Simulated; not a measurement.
Kinetic energies: the exact non-interacting value of the Kohn-Sham orbitals and orbital-free approximations, in hartree. Species: Al+ [Ne] 3s2; Hg2+ [Xe] 4f14 5d10; C3+ [He] 2s1; Au [Xe] 4f14 5d10 6s1; Sb50+ 1s1. Method: non-relativistic Kohn-Sham, LDA (Slater exchange, Perdew-Wang correlation), spin-polarised, spherical densities, point nucleus; computed with a radial shooting solver on a logarithmic mesh with Libxc functionals. Every spin shell is full or empty, so the densities are truly spherical. Functionals are evaluated on that one density, not self-consistently.

functional          Al+     Hg2+      C3+       Au    Sb50+
exact           240.464  18397.2  34.2659  17854.7  1298.25
Thomas-Fermi     221.85    17547   30.852    17025   1191.5
von Weizsacker   155.38   6509.1   32.361   6343.9   1298.2
TF + vW          377.23    24056   63.213    23369   2489.7
TF + vW/9        239.11    18270   34.448    17730   1335.7
TF + vW/5        252.93    18849   37.324    18294   1451.1
LC94             240.69    18399   34.382    17856   1329.0
APBEK            241.02    18404   34.367    17860   1326.9
revAPBEK         241.99    18429   34.650    17885   1338.5
Perdew 92        239.15    18271   34.455    17731   1336.0
Thakkar          240.36    18252   34.455    17714   1331.5
Pearson          236.00    18242   32.908    17702   1269.5
LKT              319.87    21321   53.383    20704   2113.5
PG1              305.14    20676   50.873    20075   2018.7
DePristo-Kress   240.33    18359   34.226    17817   1338.5
Ernzerhof        240.83    18309   35.403    17768   1387.4

Cost: 5 timed runs behind this needed 0.08 to 0.44 s of wall time each (median 0.18 s), on one thread (processor not recorded).
